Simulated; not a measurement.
Computed with an electronic-structure code on PBE0-D4/def2-TZVP structures; ΔE is electronic, products minus reactants. CCSD(T)/CBS is the MP2 limit (def2-TZVPP, def2-QZVPP) plus CCSD(T) − MP2 in def2-TZVPP, frozen cores. This one scheme is used for every species, atoms too. Functionals use def2-TZVPP. B3LYP here is the variant with VWN-RPA as its local correlation; programs differ in this. No spin–orbit coupling; open shells (•) take unrestricted orbitals. Spin–orbit coupling would lower the free atoms: a little for F. def2 core potentials past Kr. For Sn outer-core shells are correlated without core-valence functions, so the limit isn't a true one: a few kJ/mol of doubt a bond, and 10 to 20 or more in all where bonds break to atoms.

Consider the homolysis of the F–Sn bond: `C#[C][SnH2][F]` → F• + `C#[C][SnH2]`•.

| level | ΔE (eV) | difference from CCSD(T)/CBS |
| --- | --- | --- |
| LDA (SPW92) | 5.97 | 0.66 |
| B97M-V | 5.19 | -0.12 |
| PBE0-D4 | 4.97 | -0.34 |
| B3LYP-D4 | 5.01 | -0.30 |
| BHLYP-D4 | 4.74 | -0.57 |
| BLYP | 5.06 | -0.25 |
| r2SCAN0 | 4.80 | -0.51 |
| MP2/def2-SVP | 5.09 | -0.22 |
| HF/def2-TZVPP | 3.48 | -1.83 |
| SCS-MP2/def2-QZVPP | 5.46 | 0.15 |
| CCSD(T)/CBS | 5.31 | 0 |

Largest T1 diagnostic among the species: 0.019.

From BLYP to BHLYP (50 % exact exchange), in def2-TZVPP and without D4, ΔE moves by −0.35 eV: exact exchange takes away binding that semilocal exchange gives to molecules. Leaving LDA and LC-ωPBE aside and taking each functional with its dispersion term where it has one, the values, not all of them listed here, spread over 0.47 eV, from BHLYP-D4 to ωB97X-V. LDA lies +0.78 eV from PBE without D4, its usual overbinding. At CCSD(T), def2-SVP lies −0.60 eV from the extrapolated value and def2-TZVPP −0.29 eV: correlation converges slowly with the basis, and small sets miss more of it in the bonded molecule than in its fragments.

CCSD(T)/CBS has its own doubt, a few kJ/mol and more with outer-core shells, so smaller differences from it don't rank the levels.

Wall-clock times of runs on species here (6 to 7 atoms): PBE0-D4/def2-TZVPP single point (2 runs), 3.5 to 4.6 s each; B3LYP-D4/def2-TZVPP single point (2 runs), 4.5 to 7.5 s each; wB97X-V/def2-TZVPP single point (2 runs), 11 to 15 s each; B97M-V/def2-TZVPP single point (2 runs), 12 to 17 s each; PBE0-D4/def2-TZVP relaxation (2 runs), 26 to 35 s each; CCSD(T)/def2-TZVPP single point (2 runs), 2.2 to 2.9 min each. They ran on 2 threads (processor not recorded). The program was a development build.
